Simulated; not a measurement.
One change: `FC1BN1` becomes `CN1BC1F`.

PBE0-D4/def2-TZVP geometries, multiplicity 1.

```csv
property,`FC1BN1`
HOMO–LUMO gap (PBE0/def2-TZVPP) / eV,7.73
LUMO energy (B3LYP/def2-TZVPP) / eV,-0.49
"ideal-gas entropy at 298 K and 1 bar (rigid rotor, harmonic PBE0-D4/def2-TZVP) / J/(mol·K)",271
LUMO energy (PBE0/def2-TZVPP) / eV,-0.24
LUMO energy (PBE/def2-TZVPP) / eV,-1.24
HOMO energy (B3LYP/def2-TZVPP) / eV,-7.76
```

Question: What does the change do to each property? (Best estimate.)

Answer: The calculation gave: 
```tsv
property	`CN1BC1F`	shift
HOMO–LUMO gap (PBE0/def2-TZVPP) / eV	7.68	-0.05
LUMO energy (B3LYP/def2-TZVPP) / eV	-0.37	0.12
ideal-gas entropy at 298 K and 1 bar (rigid rotor, harmonic PBE0-D4/def2-TZVP) / J/(mol·K)	308	37
LUMO energy (PBE0/def2-TZVPP) / eV	-0.12	0.12
LUMO energy (PBE/def2-TZVPP) / eV	-1.08	0.16
HOMO energy (B3LYP/def2-TZVPP) / eV	-7.58	0.18
```

The zero-point energy changes by 74.7 kJ/mol with +9 modes.

B3LYP here is the variant with VWN-RPA as its local correlation; programs differ in this.

Positive LUMOs are unbound, so they and the gaps depend on the basis.

Wall-clock times of runs on species here (7 to 10 atoms): PBE0-D4/def2-TZVPP single point (2 runs), 1.9 to 9.6 s each; PBE0-D4/def2-TZVP relaxation (2 runs), 21 to 82 s each; PBE0-D4/def2-TZVP vibrational analysis (2 runs), 60 s to 9.2 min each. They ran on 2 threads of AMD EPYC or Arm Neoverse V1. The hosts were shared, and the program was a development build.
